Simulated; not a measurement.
Question: The mean radii <r> (bohr) of the occupied orbitals of an atom or ion are listed with their occupations. All-electron calculation, Dirac Kohn-Sham, PBE, spin-unpolarised, spherical densities, point nucleus. Program: a radial shooting solver on a logarithmic mesh with Libxc functionals.

orbital  occ.      <r>
1s1/2       2  0.01320
2s1/2       2  0.05435
2p1/2       2  0.04389
2p3/2       4  0.05424
3s1/2       2   0.1370
3p1/2       2   0.1279
3p3/2       4   0.1444
3d3/2       2   0.1233
3d5/2       3   0.1282

Name the element and its charge. Open shells, if any, are shared by 2j + 1.

Answer: Z = 94, plutonium, charge +71: Pu71+ in [Ar] 3d5. The 1s radius gives Z: for a bare nucleus <r> = (2 gamma + 1)/(2Z) with gamma = sqrt(1 - (Z/c)^2), 0.01306 bohr for Z = 94, and screening makes it slightly larger (0.01320 here). The occupations add up to 23, and the charge is Z minus that.

Time and hardware: the run behind this took 0.1 s of wall time on one thread (processor not recorded).
